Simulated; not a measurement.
Reaction (cleavage of the Ge–Si bond): `[GeH3][SiH]1CN1` + `N[SiH](F)Cl` → `F[SiH](Cl)[NH][GeH3]` + `C1N[SiH2]1`

Gas-phase electronic energies from the program, PBE0-D4/def2-TZVP geometries. CBS: MP2 limit from def2 TZ/QZ plus the TZ coupled-cluster correction, frozen cores. Functionals use def2-TZVPP. B3LYP here is the variant with VWN-RPA as its local correlation; programs differ in this. For Ge outer-core shells are correlated without core-valence functions, which leaves a few kJ/mol of doubt a bond. Scalar relativity is left out up to krypton. One conformer a species, not always the lowest.

Is it downhill or uphill in electronic energy at CCSD(T)/CBS, and by how much? (Estimate.)

The calculation gave: Uphill: ΔE = +0.10 eV.

What do these levels give: PBE-D4, r2SCAN-D4, ωB97M-V, r2SCAN, B3LYP, HF/def2-TZVPP, MP2/def2-TZVPP, SCS-MP2/def2-TZVPP, CCSD(T)/def2-TZVPP, HF/def2-QZVPP, SCS-MP2/def2-QZVPP, MP2/CBS(def2)? (An estimate is asked.)

The calculation gave: PBE-D4 0.26, r2SCAN-D4 0.18, ωB97M-V 0.09, r2SCAN 0.18, B3LYP 0.14, HF/def2-TZVPP -0.07, MP2/def2-TZVPP 0.03, SCS-MP2/def2-TZVPP -0.01, CCSD(T)/def2-TZVPP 0.06, HF/def2-QZVPP -0.08, SCS-MP2/def2-QZVPP 0.00, MP2/CBS(def2) 0.07 eV.

Largest T1 diagnostic among the species: 0.013.

From PBE to PBE0 (25 % exact exchange), in def2-TZVPP and without D4, ΔE moves by −0.05 eV. In def2-TZVPP, CCSD(T) changes the Hartree–Fock value by +0.13 eV (the triples alone add +0.01 eV) and MP2 changes it by +0.10 eV.

Wall times of runs on species here (7 to 11 atoms): PBE-D4/def2-TZVPP single point (4 runs), 2.1 to 4.1 s each on 2 to 4 threads; B97M-V/def2-TZVPP single point (2 runs), 8 to 13 s each on 2 threads; MP2/def2-QZVPP single point (4 runs), 14 to 44 s each on 2 to 4 threads; CCSD(T)/def2-TZVPP single point (4 runs), 26 s to 6.2 min each on 2 to 4 threads. The processor was Arm Neoverse V1 (where recorded). Some hosts were shared with other jobs. The program was a development build.
